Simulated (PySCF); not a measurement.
Predicted microwave data (PySCF, PBE0-D3(BJ)/def2-SVP geometry optimisation, gas phase) for one isomer of C2H9NSeSi:

```
Rotational constants : A = 5253, B = 1103, C = 1002 MHz
Dipole components    : |μa| = 1.48 D, |μb| = 0.12 D, |μc| = 0.60 D
Inertial defect      : -50.04 u·Å²
κ                    : -0.95
```

Task: Which structure is it? (One computed conformer of each.)
A. `[CH3:1][CH2:2][Se:3][SiH2:4][NH2:5]` with C1–C2–Se3–Si4 -75°, C2–Se3–Si4–N5 -148°, Se3–Si4–N5–H 52° and -128°
B. `[CH3:1][N:2]([CH3:3])[SiH2:4][SeH:5]` with C1–N2–Si4–Se5 -136°, N2–Si4–Se5–H -128°

Result: B. It is CN(C)[SiH2][SeH], a near-prolate asymmetric top, point group C1. The candidates at the same level (rigid rotor, commonest isotopes):

| SMILES | A (MHz) | B (MHz) | C (MHz) | μa (D) | μb (D) | μc (D) | Δ (u·Å²) | point group | rotor |
| --- | --- | --- | --- | --- | --- | --- | --- | --- | --- |
| CC[Se][SiH2]N | 4169 | 1474 | 1175 | 0.80 | 0.63 | 0.62 | -33.85 | C1 | asymmetric top |
| CN(C)[SiH2][SeH] | 5253 | 1103 | 1002 | 1.48 | 0.12 | 0.60 | -50.04 | C1 | near-prolate asymmetric top |

`CC[Se][SiH2]N` has B 34 % too high. No structure here is proved a minimum.

Run times: of two timed runs behind this (PBE0-D3(BJ)/def2-SVP geometry optimisation; inputs of 14 atoms), the shorter took 1.8 min of wall time and the longer 3.2 min, on one thread of Intel Xeon Platinum 8259CL or Intel Xeon Platinum 8488C. The hosts were shared with other jobs.
